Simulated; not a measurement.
Reactions of C2H7B2N, SMILES `BC=C(B)N`.

Calculated with an electronic-structure code (gas phase, PBE0-D4/def2-TZVP geometries, no zero-point term in ΔE). CCSD(T)/CBS adds triple-zeta CCSD(T) − MP2 to the extrapolated MP2 energy (def2 sets, frozen cores). This one scheme is used for every species, atoms too. Double bonds are as drawn, so ΔE can hold a change between cis and trans. DFT in def2-TZVPP. Open shells (•) are unrestricted, without spin–orbit coupling. Spin–orbit coupling would lower the free atoms: a little for B, C. Elements past krypton have def2 core potentials. For Sn outer-core shells are correlated without core-valence functions, so the limit isn't a true one: a few kJ/mol of doubt a bond, and 10 to 20 or more in all where bonds break to atoms. Each species was taken in one conformer, which may not be the lowest. Close contacts that the SMILES don't draw, and that count in the energies: F···B 1.81 Å in `B/C=C(/B)CF`.

```csv
reaction,CCSD/CBS(def2) (eV),r2SCAN-D4 (eV),CCSD(T)/CBS(def2) (eV)
`B/C=C(/B)N` + `[CH3][Al]([CH3])[F]` → `[BH2][Al]([CH3])[CH3]` + `B/C=C(/N)F`,3.08,2.97,3.11
`B/C=C(/B)N` + H₂ → `B/C=C/B` + NH₃,-0.48,-0.11,-0.39
`B/C=C(/B)N` → 2 B• + 2 C• + 7 H• + N•,46.43,47.77,47.12
`B/C=C(/B)N` + H–F → `B/C=C(/N)F` + BH₃,0.72,0.60,0.77
`B/C=C(/B)N` + `CF` → `B/C=C(/B)CF` + NH₃,-0.18,-0.09,-0.19
`B/C=C(/B)N` + `C=N` → `BC=C(N)C=N` + BH₃,0.25,0.23,0.24
`B/C=C(/B)N` → `BC1BNC1`,-1.21,-1.06,-1.19
`B/C=C(/B)N` + `[SnH4]` → `B/C(N)=[CH]/[SnH3]` + BH₃,0.53,0.80,0.52
```

Largest T1 diagnostic: 0.014, for `B/C=C(/B)N`.

Wall times of runs on species here (2 to 13 atoms): PBE0-D4/def2-TZVPP single point (16 runs), 0.05 to 11 s each on 2 to 4 threads, plus one NVIDIA H100 GPU for one of the runs; CCSD(T)/def2-TZVPP single point (16 runs), 0.1 s to 7.2 min each on 2 to 4 threads, plus one NVIDIA H100 GPU for one of the runs. They ran on various AMD EPYC, Arm Neoverse and Intel Xeon processors (where recorded). Some hosts and some GPUs were shared with other jobs. The program was a development build.
